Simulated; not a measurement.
Stepwise reaction of `CO[SiH](N)N` with hydrogen chloride, as a gas-phase model of exchange steps in deposition or etching. ΔE in kJ/mol.

Program: an electronic-structure code. Geometries: PBE0-D4/def2-TZVP. ΔE: electronic, gas phase. CCSD(T)/CBS adds triple-zeta CCSD(T) − MP2 to the extrapolated MP2 energy (def2 sets, frozen cores). This one scheme is used for every species. Functionals use def2-TZVPP. B3LYP here is the variant with VWN-RPA as its local correlation; programs differ in this. One conformer a species, not always the lowest.

```
step                                      reaction  PBE-D4  B3LYP-D4  ωB97M-V  CCSD(T)/CBS
   2  `CO[SiH](N)Cl` + HCl → `CO[SiH](Cl)Cl` + NH₃   -44.1     -40.0    -39.9        -40.3
```

Task: Give the row of step 1, `CO[SiH](N)N` + HCl → `CO[SiH](N)Cl` + NH₃. (Estimate.)

Result: Computed: 
```csv
step,reaction,PBE-D4,B3LYP-D4,ωB97M-V,CCSD(T)/CBS
1,`CO[SiH](N)N` + HCl → `CO[SiH](N)Cl` + NH₃,-46.5,-42.6,-43.7,-42.8
```

Task: By hand: ΔE of the 2 steps together at CCSD(T)/CBS.

Result: (-42.8) + (-40.3) = -83.1 kJ/mol, or -41.5 kJ/mol a step.

In ΔE the steps differ by no more than 2.5 kJ/mol. All are downhill at CCSD(T)/CBS. PBE-D4 differs from CCSD(T)/CBS by -3.8 to -3.7 kJ/mol a step. Isolated molecules leave out the surface, adducts and barriers. Largest T1 diagnostic: 0.010.

Wall times of runs on species here (2 to 13 atoms): PBE-D4/def2-TZVPP single point (5 runs), 0.25 to 14 s each on 2 to 4 threads, plus one NVIDIA H100 GPU for one of the runs; PBE0-D4/def2-TZVP vibrational analysis (4 runs), 1.5 s to 2.7 min each on 2 to 4 threads. They ran on AMD EPYC 7R13 or Arm Neoverse V1 (where recorded). Some hosts and some GPUs were shared, so the times are rough. The program was a development build.
